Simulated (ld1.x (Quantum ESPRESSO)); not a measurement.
# How hard is this radon RRKJ potential?

```
Element                 : radon
Generator               : ld1.x (Quantum ESPRESSO) 7.5
Type                    : norm-conserving RRKJ (Kleinman–Bylander form)
Functional              : PBEsol
Relativity              : scalar-relativistic
Frozen core             : [Xe] 4f14
Valence charge          : 18
Reference configuration : 5d10 6s2 6p6
Partial waves           : 6p (bound): rc 1.85 bohr; 5d (bound): rc 1.75 bohr; 6s (bound): rc 1.45 bohr
Local potential         : the s channel
Core correction         : Bessel-smoothed model core inside 0.85 bohr
rho0                    : 0.02
```

The pseudo-atom Hamiltonian at the reference potential is diagonalised in spherical Bessel functions j_l(qr) that vanish at 20 bohr, with q² up to the cutoff. All-electron valence levels (Ry): 6p -0.5687, 5d -3.3988, 6s -1.6126.

Q: How do the lowest levels (Ry) of each channel move with the cutoff, and are there ghosts?

A:

| cutoff (Ry) | p #1 | d #1 | d #2 | s #1 | f #1 | Σ f·Δε (mRy) |
| --- | --- | --- | --- | --- | --- | --- |
| 8 | -0.5218 | -0.3592 | 0.0712 | -1.4630 | 0.1161 | 30977.5 |
| 15 | -0.5634 | -1.2164 | 0.0679 | -1.5116 | 0.1161 | 22059.0 |
| 25 | -0.5687 | -2.5807 | 0.0652 | -1.5560 | 0.1161 | 8295.1 |
| 40 | -0.5687 | -3.3583 | 0.0641 | -1.6018 | 0.1161 | 427.4 |
| 60 | -0.5688 | -3.3987 | 0.0640 | -1.6071 | 0.1161 | 12.6 |
| 90 | -0.5688 | -3.3988 | 0.0640 | -1.6110 | 0.1161 | 3.4 |
| 120 | -0.5688 | -3.3988 | 0.0640 | -1.6122 | 0.1161 | 1.0 |
| 180 | -0.5688 | -3.3988 | 0.0640 | -1.6125 | 0.1161 | 0.3 |
| 400 | -0.5688 | -3.3988 | 0.0640 | -1.6126 | 0.1161 | 0.0 |

Result: no extra level below or beside the all-electron valence levels (p, d, s, f tested); 10 mRy is reached at 70 Ry and 1 mRy at 140 Ry.

The calculation behind this took 1.9 s (wall time) on one thread (processor not recorded).
